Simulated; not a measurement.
Reactions of CH3F2Ga (`[CH3][Ga]([F])[F]`).

Program: an electronic-structure code. Geometries: PBE0-D4/def2-TZVP. ΔE: electronic, gas phase. CBS: MP2 limit from def2 TZ/QZ plus the TZ coupled-cluster correction, frozen cores. This one scheme is used for every species. DFT in def2-TZVPP. Elements past krypton have def2 core potentials. For Ga, Ge, I, Se, Sn outer-core shells are correlated without core-valence functions, which leaves a few kJ/mol of doubt a bond. Scalar relativity is left out up to krypton. One conformer a species, not always the lowest.

```tsv
reaction	CCSD/CBS(def2) (kcal/mol)	PBE0-D4 (kcal/mol)	MP2/CBS(def2) (kcal/mol)	r2SCAN-D4 (kcal/mol)
`[CH3][Ga]([F])[F]` + `CBBN` → `C[BH][Ga]([CH3])[F]` + `NBF`	-13.6	-13.2	-13.1	-12.7
`[CH3][Ga]([F])[F]` + `[OH][GeH]([OH])[OH]` → `C[O][GeH]([OH])[OH]` + `[F][GaH][F]`	25.4	24.2	27.3	24.2
`[CH3][Ga]([F])[F]` + `C1=NCO[SiH2]1` → `[CH3][GaH][F]` + `FC1N=C[SiH2]O1`	33.7	31.6	36.2	32.5
`[CH3][Ga]([F])[F]` + CH₄ → `[CH3][Ga]([CH3])[F]` + H–F	23.3	23.6	22.7	26.4
`[CH3][Ga]([F])[F]` + `N=C[SiH2][SeH]` → `[CH3][Ga]([F])[SeH]` + `N=C[SiH2]F`	-20.9	-19.3	-20.1	-20.2
`[CH3][Ga]([F])[F]` + `C[SiH](S)O[SiH3]` → `[F][Ga]([F])[SH]` + `C[SiH](C)O[SiH3]`	-2.0	-2.3	-0.9	-2.8
`[CH3][Ga]([F])[F]` + H₂O → `[OH][Ga]([F])[F]` + CH₄	-9.0	-9.0	-9.3	-11.1
`[CH3][Ga]([F])[F]` + HI → `[F][Ga]([F])[I]` + CH₄	-27.2	-28.1	-28.5	-28.6
`[CH3][Ga]([F])[F]` + `[CH3][SnH2][SiH2]S` → `[CH3][Ga]([F])[SH]` + `[CH3][SnH2][SiH2]F`	-16.1	-14.1	-14.9	-14.7
`[CH3][Ga]([F])[F]` + `CC1=CN1` → `[CH3][Ga]([CH3])[F]` + `FC1=CN1`	43.3	40.3	44.6	40.8
```

Task: Give the CCSD(T)/CBS values in the same order. (Estimate.)

Result: The calculation gave: -13.5, 25.6, 33.8, 22.9, -20.6, -1.7, -9.0, -27.1, -15.5, 42.6 kcal/mol.

Largest T1 diagnostic: 0.015, for `[F][GaH][F]`.

Wall times of runs on species here (2 to 15 atoms): PBE0-D4/def2-TZVPP single point (28 runs), 0.15 to 11 s each on 2 to 4 threads, plus one NVIDIA H100 GPU for one of the runs; CCSD(T)/def2-TZVPP single point (28 runs), 0.25 s to 6.6 min each on 2 to 4 threads, plus one NVIDIA H100 GPU for 2 of the runs. They ran on various AMD EPYC, Arm Neoverse and Intel Xeon processors (where recorded). Some hosts and some GPUs were shared with other jobs. The program was a development build.
